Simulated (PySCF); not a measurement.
Gas-phase reaction: SnH2 + 2 H + C4H8 (1-butene) = Sn(CH3)4

Method: PySCF energies plus ideal-gas RRHO corrections (1 bar). S°(298 K) at PBE0/def2-TZVP differs from the NASA 1993 table for C4H8 (1-butene) (-15 J/mol/K); whether the harmonic model or the table's entry is off was not settled. † marks an energy on the PBE0/def2-TZVP geometry and frequencies. MP2 and CCSD(T) freeze the core. Open shells (unrestricted): H (multiplicity 2); the rest are closed-shell singlets. B3LYP is the form with VWN-RPA correlation. Sn: scalar-relativistic def2 core potential, no spin-orbit coupling. SnH2: computed as isolated molecules; such fragments, hydroxides, amides, oligomers or adducts are transient or little studied in the gas. MP2 isn't extrapolated to the basis-set limit; its ΔH°(298 K) is -634.6 kJ in def2-SVP and -701.8 kJ in def2-TZVPP. CCSD(T) isn't extrapolated to the basis-set limit. The harmonic model lacks anharmonicity and excited electronic states, which grow with temperature; levels with a mode under 35 cm⁻¹ are left out. Internal rotation in C4H8 (1-butene), Sn(CH3)4 is treated as a harmonic vibration of one conformer, which makes the entropy rough.

ΔH° and ΔS° at 298 K: B3LYP/def2-TZVP† -647 kJ, -341 J/K; CCSD(T)/def2-SVP† -623 kJ, -341 J/K; HF/def2-TZVP† -529 kJ, -341 J/K; MP2/def2-SVP† -635 kJ, -341 J/K.

Question: With the heat capacities included, give log10 K (1 bar) at 500, 1000, 1200, 1800, 2500 K from B3LYP/def2-TZVP†, CCSD(T)/def2-SVP†, HF/def2-TZVP†, MP2/def2-SVP†.

Answer: 
| T (K) | B3LYP/def2-TZVP† | CCSD(T)/def2-SVP† | HF/def2-TZVP† | MP2/def2-SVP† |
|---|---|---|---|---|
| 500 | 49.8 | 47.3 | 37.4 | 48.5 |
| 1000 | 16.1 | 14.8 | 9.9 | 15.4 |
| 1200 | 10.5 | 9.4 | 5.3 | 9.9 |
| 1800 | 1.1 | 0.4 | -2.3 | 0.8 |
| 2500 | -4.0 | -4.5 | -6.5 | -4.3 |
